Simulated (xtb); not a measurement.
F$_{2}$Sr (SMILES [F][Sr][F]), singlet, geometry from GFN2-xTB (such geometries of metal compounds can be far from the true shape).

Input for xtb:
```
$ xtb mol.xyz --gfn 1 --hess --json

# file mol.xyz
3

Sr    -0.41021296    -0.09466902    -0.03657170
F      0.68751268     1.35864233    -0.92031756
F      1.04449760    -0.95892868     1.07473142
```

### Question
Give the harmonic frequencies (imaginary ones negative) at the level GFN1-xTB (xtb), taken at the geometry as given, which isn't relaxed at this level (gradient norm 0.012 hartree/bohr), so they aren't those of the GFN1-xTB minimum.

### Answer
119, 385, 389 cm⁻¹

### Question
Estimate the partial charges in atom order that GFN1-xTB returns for this input.

### Answer
Sr1 0.98, F2 -0.49, F3 -0.49
